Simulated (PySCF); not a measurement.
Predicted spectroscopic data

Computational details: PBE0/pcSseg-1 with gauge-including orbitals, structure optimised with GFN2-xTB, in PySCF (one conformer, gas phase, one averaged value for each set of equivalent atoms, non-relativistic Hamiltonian).

References, each an isolated molecule treated in the same way: 1H and 13C against TMS. Splittings of carbon signals by F and P are missing where no couplings were computed. Where no couplings were computed, multiplicities follow the n + 1 count of equivalent neighbours, and m marks all less simple cases (inequivalent or close neighbours, rings, F or P nearby). Shifts are as computed. Against solution values, carbons near 30 ppm lie about +3 ppm off and those near 130 ppm about +5 ppm (rms about the fit 2.1 ppm; single classes can miss by 10 ppm). Of 1328 compounds with measured shifts, 309 miss one by over three times the rms of a fit or turn the order of signals round; such compounds aren't used in these exercises. Signals without a measured value on file couldn't be tested in this way; 1H shifts scatter by 0.2 ppm about their fit, and single ones miss by 0.5 ppm.

Compound 1 (C4H5F3O). 1H NMR (500 MHz, computed): δ 4.96 (m, 1H), 4.85 (m, 1H), 4.83 (m, 1H), 2.95 (m, 1H), 2.75 (m, 1H). 13C{1H} NMR (computed): δ 134.1, 81.2, 72.3, 24.7. Structure: `FC(F)(F)[C@@H]1CCO1`.

Compound 2 (C3HFO). 1H NMR (500 MHz, computed): δ 6.70 (m, 1H). 13C{1H} NMR (computed): δ 177.0, 142.2, 136.9. Structure: `O=c1cc1F`.

Compound 3 (C4H4O). 1H NMR (500 MHz, computed): δ 10.61 (s, 1H), 8.37 (t, 1H), 1.55 (m, 2H). 13C{1H} NMR (computed): δ 188.0, 139.3, 121.1, 10.2. Structure: `O=CC1=CC1`.

Compound 4 (C4H5F3O). 1H NMR (500 MHz, computed): δ 6.71 (m, 1H), 4.64 (m, 1H), 4.00 (s, 3H). 13C{1H} NMR (computed): δ 171.7, 118.6, 82.1, 55.4. Structure: SMILES CO/C(F)=C\C(F)F.

Run times: 4 timed runs behind this (PBE0/pcSseg-1 NMR shielding; inputs of 6 to 13 atoms) took 6.4 to 39 s of wall time each, on one thread of various Arm Neoverse and Intel Xeon processors. The hosts were shared, so the times are rough.
